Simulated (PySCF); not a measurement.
A GIAO shielding run with PySCF 2.14 (density fitting, non-relativistic, gas phase) on SMILES CC[C@@H](C)CS[SiH3], C5H14SSi:

```
$ OMP_NUM_THREADS=1 python probes_run.py task.json out

{"job": {"kind": "nmr", "xc": "PBE0", "basis": "pcSseg-1"}, "charge": 0, "multiplicity": 1}
C     -2.424596     0.411222    -0.221930
C     -1.346630     0.203941     0.833031
C     -0.106281    -0.582687     0.382166
C     -0.426673    -2.014634    -0.024587
C      0.643562     0.172484    -0.713281
S      2.258306    -0.540350    -1.207807
Si     3.400922    -0.216495     0.572112
H     -3.276813     0.966557     0.197863
H     -2.056277     0.988723    -1.084147
H     -2.815414    -0.544037    -0.604349
H     -1.784001    -0.321854     1.698983
H     -1.018126     1.186369     1.214919
H      0.560699    -0.628525     1.263254
H      0.494016    -2.563068    -0.272360
H     -0.939519    -2.551080     0.788380
H     -1.076483    -2.046117    -0.913761
H      0.803252     1.223351    -0.422454
H      0.063485     0.181501    -1.649397
H      4.824199    -0.431399     0.182687
H      3.061701    -1.152495     1.688060
H      3.196456     1.183133     1.059933
```

Hardware: 1 thread of an Intel Xeon, shared host. The job also computes population analyses, field gradients.

(1) How large is the calculation?

(2) How long does it take, and how much memory does it need?

(3) And these other runs on the same molecule and hardware: GIAO shielding at WP04/pcSseg-1?

Answers

(1) 74 electrons, 203 basis functions and 1097 auxiliary functions.

(2) 90 s of wall time, with 12 SCF cycles and 5 response iterations; peak memory 0.97 GiB. Times on a shared host scatter by some tens of per cent.

(3) WP04/pcSseg-1: 203 functions, 84 s.
